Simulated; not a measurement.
Values are calculated unless marked as measured or tabulated.
Species: neutral meitnerium. Configuration: [Rn] 5f14 6d7 7s2 (a chosen configuration; the ground configuration is not known).

Level of theory: Dirac Kohn-Sham, B86b exchange with PBE correlation, spin-unpolarised, spherical densities, finite nucleus; open shells fill j = l - 1/2 first; Fermi nuclear charge, rms radius 6.02 fm (estimated from 0.836 A^(1/3) + 0.57 fm) (a radial shooting solver on a logarithmic mesh with Libxc functionals).

Energy parts (hartree):
| part | energy |
|---|---|
| total | -43952.8379 |
| kinetic | 60898.9332 |
| electron-nucleus | -120019.0455 |
| Hartree | 15834.8150 |
| exchange-correlation | -667.5406 |

Orbitals (lengths in bohr, moments of r in powers of bohr; r(90%) holds 90 % of the orbital's charge):
| orbital | occ. | eigenvalue (hartree) | <r^4> | r(90%) |
|---|---|---|---|---|
| 1s1/2 | 2 | -6533.792 | 7.434e-08 | 0.0196 |
| 2s1/2 | 2 | -1309.681 | 9.091e-06 | 0.0684 |
| 2p1/2 | 2 | -1274.627 | 4.807e-06 | 0.0579 |
| 2p3/2 | 4 | -932.9581 | 0.00001328 | 0.0751 |
| 3s1/2 | 2 | -347.9094 | 0.0003260 | 0.167 |
| 3p1/2 | 2 | -330.8352 | 0.0002645 | 0.159 |
| 3p3/2 | 4 | -248.7629 | 0.0005503 | 0.190 |
| 3d3/2 | 4 | -221.9047 | 0.0003331 | 0.168 |
| 3d5/2 | 6 | -207.3957 | 0.0004025 | 0.177 |
| 4s1/2 | 2 | -97.56044 | 0.006166 | 0.345 |
| 4p1/2 | 2 | -89.27462 | 0.005974 | 0.343 |
| 4p3/2 | 4 | -66.16113 | 0.01125 | 0.402 |
| 4d3/2 | 4 | -53.21213 | 0.01078 | 0.399 |
| 4d5/2 | 6 | -49.37014 | 0.01259 | 0.415 |
| 4f5/2 | 6 | -32.34748 | 0.01059 | 0.399 |
| 4f7/2 | 8 | -31.23066 | 0.01139 | 0.406 |
| 5s1/2 | 2 | -24.38120 | 0.09201 | 0.675 |
| 5p1/2 | 2 | -20.74207 | 0.1016 | 0.693 |
| 5p3/2 | 4 | -14.29068 | 0.1919 | 0.812 |
| 5d3/2 | 4 | -8.97835 | 0.2637 | 0.882 |
| 5d5/2 | 6 | -8.05085 | 0.3124 | 0.920 |
| 6s1/2 | 2 | -4.06229 | 1.780 | 1.42 |
| 6p1/2 | 2 | -2.81838 | 2.500 | 1.54 |
| 5f5/2 | 6 | -1.89276 | 0.8344 | 1.17 |
| 5f7/2 | 8 | -1.71230 | 0.9329 | 1.20 |
| 6p3/2 | 4 | -1.59289 | 5.889 | 1.91 |
| 7s1/2 | 2 | -0.29434 | 111.0 | 3.99 |
| 6d3/2 | 4 | -0.25941 | 34.30 | 2.93 |
| 6d5/2 | 3 | -0.17961 | 54.41 | 3.27 |

The highest occupied level is 6d5/2 at -4.887 eV. The density falls to 0.001 e/bohr^3 at r = 4.55 bohr. Summed over all electrons, <r^2> = 82.07 bohr^2, which gives a Langevin (diamagnetic) susceptibility term of -65 x 10^-6 cm^3/mol.

Time and hardware: the calculation behind this took 0.3 s of wall time on one thread (processor not recorded).
